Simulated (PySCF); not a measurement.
# Correlation energy of At²⁺ (astatine, charge +2)

[Xe] 4f14 5d10 6s2 6p3, high-spin 4S determinant. Computed with PySCF 2.14 in aug-cc-pVTZ-PP with one added diffuse shell each of d, f type with ECP60MDF (6s5p5d3f, 67 functions), with scalar relativity through the core potential. Frozen: 5s2 5p6 5d10; 5 electrons correlated.

| level | correlation energy (mhartree) |
| --- | --- |
| CCSD | -62.25 |
| (T) | -1.33 |
| CCSD(T) | -63.58 |

Diagnostics: T1 = 0.0025, D1 = 0.0057, largest double amplitude 0.033.

Problem. Is a single reference adequate?

Solution. Yes, within this model without spin-orbit coupling: T1 lies below 0.03 and no double amplitude reaches 0.07.

Spin-orbit coupling is strong in this species, so the high-spin LS determinant is a model state.
